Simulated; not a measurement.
**C2H2BGa: structure from calculated spectroscopic constants**

These gas-phase data were calculated for one isomer of C2H2BGa at B3LYP-D3(BJ)/def2-SVP (harmonic, unscaled wavenumbers; equilibrium rotational constants with average atomic masses):

- rotational constants: 27.61, 2.32, 2.14 GHz
- all wavenumbers above 1500 cm⁻¹: 3179, 2715, 1553

Candidates:

(1) `[Ga][C]1=CB1`, a singlet
(2) `BC#[C][Ga]`, a singlet
(3) `[Ga][B]1C=C1`, a singlet

**Question.** Which candidate do the data belong to?

**Answer.** Candidate (1). The band at 2715 cm⁻¹ lies where the B–H stretch is expected; (3) has no mode between 2350 and 2900 cm⁻¹. The band at 3179 cm⁻¹ lies where the C–H stretch is expected; (2) has no mode between 2750 and 3290 cm⁻¹.

The same quantities for all candidates:

|  | rotational constants (GHz) | wavenumbers above 1500 cm⁻¹ | E above the lowest, B3LYP-D3(BJ)/def2-SVP (kcal/mol) |
| --- | --- | --- | --- |
| (1) | 27.61, 2.32, 2.14 | 3179, 2715, 1553 | 0.0 |
| (2) | 230.9, 1.507, 1.497 | 2652, 2568, 2134 | 1.9 |
| (3) | 32.74, 1.925, 1.818 | 3212, 3187, 1588 | 10.9 |

Harmonic stretches to hydrogen usually lie a few per cent above observed fundamentals. Programs: an electronic-structure code.

Cost: 6 timed runs behind this (inputs of 6 atoms) took 6.6 to 38 s of wall time each (median 20 s), on 2 threads of Arm Neoverse V2. Launch command: `dft run input.yaml --threads 2 --pin off --max-ram 4350MiB --events-out events.jsonl --progress --plain --runs-dir runs`. The hosts were shared, so the times are rough. The program was a development build.
